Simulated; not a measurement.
Species: Co V. Configuration: [Ne] 3s2 3p5.75 3d5.25 (fractional occupations, a model configuration).

Method: non-relativistic Kohn-Sham, exchange-only LDA, spin-polarised, spherical densities, point nucleus; open shells are filled with parallel spins first; computed with a radial shooting solver on a logarithmic mesh with Libxc functionals.

Energy parts (hartree):
| part | energy |
|---|---|
| total | -1373.41102 |
| kinetic | 1373.41102 |
| electron-nucleus | -3227.54558 |
| Hartree | 533.54609 |
| exchange | -52.82254 |

Orbitals (lengths in bohr, moments of r in powers of bohr; <r^-3> diverges for s and p1/2; r(90%) holds 90 % of the orbital's charge):
orbital  occ.  eigenvalue (hartree)  <r^-3>     <r^2>  r(90%)
1s up       1             -277.8283       -  0.004355   0.102
1s down     1             -277.8220       -  0.004355   0.102
2s up       1             -34.67558       -   0.07944   0.402
2s down     1             -34.54048       -   0.07906   0.401
2p up       3             -30.43264   525.7   0.06311   0.371
2p down     3             -30.32784   528.2   0.06273   0.370
3s up       1              -5.89892       -    0.6803    1.15
3s down     1              -5.63013       -    0.6894    1.16
3p up       3              -4.61834   70.81    0.7378    1.21
3p down  2.75              -4.35392   69.16    0.7529    1.23
3d up       5              -2.48217   7.529    0.9311    1.43
3d down  0.25              -2.22562   7.236    0.9989    1.49

The highest occupied level is 3d down at -60.562 eV. Summed over all electrons, <r^2> = 11.10 bohr^2, which gives a Langevin (diamagnetic) susceptibility term of -8.79 x 10^-6 cm^3/mol. Spin moment in Bohr magnetons: 5. Virial ratio -V/T = 2.00000. The electron density at the nucleus is 1.331e+04 e/bohr^3. The density falls to 0.001 e/bohr^3 at r = 2.48 bohr.

The run behind this took 0.12 s of wall time on one thread (processor not recorded).
